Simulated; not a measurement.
Values are calculated unless marked as measured or tabulated.
Gd4+, configuration [Xe] 4f5.75 6p0.25 (fractional occupations, a model configuration). Code: a radial shooting solver on a logarithmic mesh with Libxc functionals. Model: scalar-relativistic Kohn-Sham, exchange-only LDA, spin-unpolarised, spherical densities, finite nucleus; Fermi nuclear charge, rms radius 5.1569 fm.

Unscreened Slater integrals over Kohn-Sham orbitals (eV).

integral,value
"F0(6p,6p)",7.4013
"F2(6p,6p)",4.0619
"F0(6p,4f)",9.7629
"F2(6p,4f)",1.5842
"G2(6p,4f)",0.43156
"G4(6p,4f)",0.39987
"F0(6p,5p)",9.1625
"F2(6p,5p)",2.7174
"G0(6p,5p)",0.54435
"G2(6p,5p)",0.75977
"F0(6p,5s)",9.3227
"G1(6p,5s)",0.89062
"F0(4f,4f)",31.676
"F2(4f,4f)",15.174
"F4(4f,4f)",9.5425
"F6(4f,4f)",6.8711
"F0(4f,5p)",20.071
"F2(4f,5p)",6.9706
"G2(4f,5p)",3.4188
"G4(4f,5p)",2.7070
"F0(4f,5s)",22.203
"G3(4f,5s)",4.0111
"F0(5p,5p)",16.720
"F2(5p,5p)",9.0611
"F0(5p,5s)",17.727
"G1(5p,5s)",11.947
"F0(5s,5s)",19.009

Derived for the open shells (J is the average intra-shell exchange parameter used in DFT+U). 4f: F4/F2 = 0.629, F6/F2 = 0.453, J = (286 F2 + 195 F4 + 250 F6)/6435 = 1.231 eV. 6p: J = F2/5 = 0.8124 eV.

The run behind this took 0.11 s of wall time on one thread (processor not recorded).
